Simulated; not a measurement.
A made-up structure of CH3OSSi (charge -1), singlet:

C1  (0.221, -0.411, -0.135)
Si2  (-0.447, 1.177, -0.191)
O3  (-0.587, -1.761, 0.431)
S4  (0.813, -1.743, 1.516)
H5  (-1.292, 1.742, 0.800)
H6  (0.120, 2.093, -1.116)
H7  (0.849, -0.651, -0.954)
(Å)

It is relaxed with PBE-D4/def2-SVPD and then PBE0-D4/def2-TZVPD. Atoms count as bonded within 1.22 times the sum of their covalent radii (H–H: 0.88 Å). The end point is not checked to be a true minimum.

Does its bonding change? (A judgement: the text doesn't fix the answer.)

By the calculation: No: no bond forms or breaks.

Where it ends: The first stage lowers the energy by 2.03 eV in 20 steps. It ends as CH₃OSSi ([SiH2][CH][O][S]), total charge -1:
```xyz
7
angstrom
C 0.1579 -0.2714 -0.0267
Si -0.8920 1.1181 -0.6056
O -0.0939 -1.0665 0.9421
S 0.7911 -2.5571 1.1427
H -1.4567 1.7538 0.6400
H 0.1866 2.0695 -1.0663
H 0.9841 -0.6008 -0.6744
```

Labels in which every atom is bracketed show which atoms are joined, not bond orders.

For scale, one of the runs: PBE0-D4/def2-TZVPD relaxation, 193 basis functions, launched by `dft run in.yaml --threads 2 --pin off --events-out ev --progress --plain --max-ram 4352MiB`. The run took about 42 s on 2 CPU threads of an Arm Neoverse V2 (shared host).
